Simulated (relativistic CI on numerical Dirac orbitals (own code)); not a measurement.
## At⁸²⁺: computed level list

Calculated at this level of theory: Dirac-Coulomb-Breit CI, KLI orbitals optimised for each configuration, model QED, unscaled Slater integrals (own radial code, finite nucleus).

Configurations in the expansion (outside the closed core 1s2): 2s, 2p, 3s, 3p, 3d, 4s, 4p, 4d, 4f, 5s, 5p, 5d, 5f, 5g, 6s, 6p, 6d. Levels of other configurations are missing.

The lowest level is 2s ²S1/2, with 100 % of that term; Hund's rules for 2s give ²S with J = 1/2, in agreement.

```csv
No.,Configuration,Term,J,E (eV),%,Landé g,Lifetime (s),jj configuration (%)
1,2s,²S,1/2,0.0,100,1.931,,2s (100)
2,2p,²P°,1/2,248.0,100,0.595,6.86e-11,2p1/2 (100)
3,2p,²P°,3/2,3105.7,100,1.284,2.83e-14,2p3/2 (100)
4,3s,²S,1/2,15456.5,100,1.972,1.56e-15,3s (100)
5,3p,²P°,1/2,15522.0,100,0.635,6.97e-16,3p1/2 (100)
6,3p,²P°,3/2,16375.6,100,1.311,1.16e-15,3p3/2 (100)
7,3d,²D,3/2,16387.4,100,0.777,2.84e-16,3d3/2 (100)
8,3d,²D,5/2,16614.5,100,1.179,3.27e-16,3d5/2 (100)
9,4s,²S,1/2,20714.5,100,1.985,2.38e-15,4s (100)
10,4p,²P°,1/2,20740.6,100,0.649,1.21e-15,4p1/2 (100)
11,4p,²P°,3/2,21097.4,100,1.321,1.85e-15,4p3/2 (100)
12,4d,²D,3/2,21102.5,100,0.787,6.48e-16,4d3/2 (100)
13,4d,²D,5/2,21199.1,100,1.189,7.56e-16,4d5/2 (100)
14,4f,²F°,5/2,21199.1,100,0.845,1.42e-15,4f5/2 (100)
15,4f,²F°,7/2,21245.3,100,1.131,1.49e-15,4f7/2 (100)
16,5s,²S,1/2,23090.6,100,1.992,3.84e-15,5s (100)
17,5p,²P°,1/2,23103.5,100,0.655,2.09e-15,5p1/2 (100)
18,5p,²P°,3/2,23284.4,100,1.326,3.06e-15,5p3/2 (100)
19,5d,²D,3/2,23287.1,100,0.791,1.24e-15,5d3/2 (100)
20,5d,²D,5/2,23336.5,100,1.193,1.45e-15,5d5/2 (100)
21,5f,²F°,5/2,23336.6,100,0.849,2.71e-15,5f5/2 (100)
22,5g,²G,7/2,23360.3,100,0.881,4.77e-15,5g7/2 (100)
23,5f,²F°,7/2,23360.3,100,1.136,2.84e-15,5f7/2 (100)
24,5g,²G,9/2,23374.3,100,1.104,4.86e-15,5g9/2 (100)
25,6s,²S,1/2,24358.5,100,1.995,6.04e-15,6s (100)
26,6p,²P°,1/2,24365.9,100,0.659,3.40e-15,6p1/2 (100)
27,6p,²P°,3/2,24469.7,100,1.328,4.87e-15,6p3/2 (100)
28,6d,²D,3/2,24471.2,100,0.794,2.12e-15,6d3/2 (100)
29,6d,²D,5/2,24499.8,100,1.195,2.48e-15,6d5/2 (100)
```

Energies count from the lowest computed level; ° marks odd parity; lifetimes are radiative, by E1, M1, E2, M2 decay to levels of this space only. Filled j subshells are mostly left out of the jj labels.

The mean weight of the leading LS term, summed over parents, in these 29 levels is 100 %, and that of the leading jj configuration (from the same eigenvectors) 100 %.

At this charge energies of transitions that change n are usually good to better than 1 %, and those within a shell (Δn = 0) to a few per cent.

Time and hardware: the run behind this needed 0.82 s (wall time) on one thread (processor not recorded).
